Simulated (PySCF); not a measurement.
## `C[BH2-][As@H+](C)C(C)(C)CC`, C7H20AsB

Molfile (atoms numbered from 1):
```
C7H20AsB
     RDKit          3D

 29 28  0  0  0  0  0  0  0  0999 V2000
    3.2412    1.0790   -1.0031 C   0  0  0  0  0  0  0  0  0  0  0  0
    1.6355    1.2109   -1.2300 B   0  0  0  0  0  0  0  0  0  0  0  0
    0.7826   -0.1623    0.1065 As  0  0  2  0  0  4  0  0  0  0  0  0
    1.4759   -1.9663   -0.1627 C   0  0  0  0  0  0  0  0  0  0  0  0
   -1.2032   -0.4069    0.2107 C   0  0  0  0  0  0  0  0  0  0  0  0
   -1.6186   -1.1691   -1.0449 C   0  0  0  0  0  0  0  0  0  0  0  0
   -1.6075   -1.1833    1.4556 C   0  0  0  0  0  0  0  0  0  0  0  0
   -1.8488    0.9824    0.1699 C   0  0  0  0  0  0  0  0  0  0  0  0
   -1.4314    1.8990    1.3140 C   0  0  0  0  0  0  0  0  0  0  0  0
    3.5263    1.2978    0.0297 H   0  0  0  0  0  0  0  0  0  0  0  0
    3.7872    1.7762   -1.6349 H   0  0  0  0  0  0  0  0  0  0  0  0
    3.6154    0.0804   -1.2398 H   0  0  0  0  0  0  0  0  0  0  0  0
    1.2385    0.7869   -2.2801 H   0  0  0  0  0  0  0  0  0  0  0  0
    1.1771    2.2773   -0.9599 H   0  0  0  0  0  0  0  0  0  0  0  0
    1.0931   -0.0776    1.5699 H   0  0  0  0  0  0  0  0  0  0  0  0
    1.3639   -2.2382   -1.2134 H   0  0  0  0  0  0  0  0  0  0  0  0
    2.5412   -1.9653    0.0731 H   0  0  0  0  0  0  0  0  0  0  0  0
    0.9794   -2.7080    0.4618 H   0  0  0  0  0  0  0  0  0  0  0  0
   -1.2306   -2.1887   -1.0302 H   0  0  0  0  0  0  0  0  0  0  0  0
   -2.7048   -1.2219   -1.1289 H   0  0  0  0  0  0  0  0  0  0  0  0
   -1.2296   -0.6632   -1.9329 H   0  0  0  0  0  0  0  0  0  0  0  0
   -2.6936   -1.2641    1.5204 H   0  0  0  0  0  0  0  0  0  0  0  0
   -1.2438   -0.6935    2.3587 H   0  0  0  0  0  0  0  0  0  0  0  0
   -1.1982   -2.1937    1.4289 H   0  0  0  0  0  0  0  0  0  0  0  0
   -2.9388    0.8754    0.1680 H   0  0  0  0  0  0  0  0  0  0  0  0
   -1.5544    1.4559   -0.7747 H   0  0  0  0  0  0  0  0  0  0  0  0
   -1.7548    1.5105    2.2774 H   0  0  0  0  0  0  0  0  0  0  0  0
   -1.8757    2.8832    1.1814 H   0  0  0  0  0  0  0  0  0  0  0  0
   -0.3433    2.0153    1.3202 H   0  0  0  0  0  0  0  0  0  0  0  0
  1  2  1  0
  2  3  1  0
  3  4  1  0
  3  5  1  0
  5  6  1  0
  5  7  1  0
  5  8  1  0
  8  9  1  0
  1 10  1  0
  1 11  1  0
  1 12  1  0
  2 13  1  0
  2 14  1  0
  3 15  1  1
  4 16  1  0
  4 17  1  0
  4 18  1  0
  6 19  1  0
  6 20  1  0
  6 21  1  0
  7 22  1  0
  7 23  1  0
  7 24  1  0
  8 25  1  0
  8 26  1  0
  9 27  1  0
  9 28  1  0
  9 29  1  0
M  CHG  2   2  -1   3   1
M  END
```

Computed, not measured: GIAO B97-2/pcSseg-1 magnetisability, rotational g tensor and spin-rotation constants, non-relativistic, gas phase (PySCF). Geometry: GFN2-xTB.

The calculation is non-relativistic, which matters for the atoms heavier than Zn.

Task: How diamagnetic is it, and how anisotropic?

Result: Isotropic -2193 × 10⁻³⁰ J/T², or -132.1 × 10⁻⁶ cm³/mol; principal values -2234, -2186, -2160 × 10⁻³⁰ J/T², anisotropy 65 × 10⁻³⁰ J/T² (root of half the summed squared differences of the principal values). The susceptibility is in cgs units.

Task: Split it along the inertial axes a, b, c into diamagnetic and paramagnetic parts about the centre of mass, with the quadrupole moment.

Result: 
| axis | χ (10⁻⁶ cm³/mol) | diamagnetic (10⁻⁶ cm³/mol) | paramagnetic (10⁻⁶ cm³/mol) | summed x² of all electrons (Å²) | quadrupole Θ (D Å) |
| --- | --- | --- | --- | --- | --- |
| a | -133.0 | -986.6 | 853.6 | 311.6 | -3.47 |
| b | -130.7 | -1645.9 | 1515.2 | 156.2 | +2.60 |
| c | -132.6 | -1984.7 | 1852.1 | 76.3 | +0.87 |

Anisotropies 2χaa − χbb − χcc = -2.7 and 2χbb − χaa − χcc = +4.2 × 10⁻⁶ cm³/mol. Θ is traceless in Buckingham's convention.

Task: And the rotational g tensor?

Result: 
```tsv
axis	rotational constant (GHz)	g	nuclear part	electronic part
a	1.5986	-0.0003	0.6408	-0.6411
b	0.8604	-0.0026	0.6099	-0.6125
c	0.7004	-0.0011	0.6083	-0.6094
```
Asymmetric top; isotopes 75As, 11B, 12C, 1H; no vibrational averaging.

The PySCF run behind this (29 atoms in its input) took 2.8 min of wall time on one thread of Arm Neoverse N1, with a peak memory of 1.6 GiB. The host was shared with other jobs, which can slow a run.
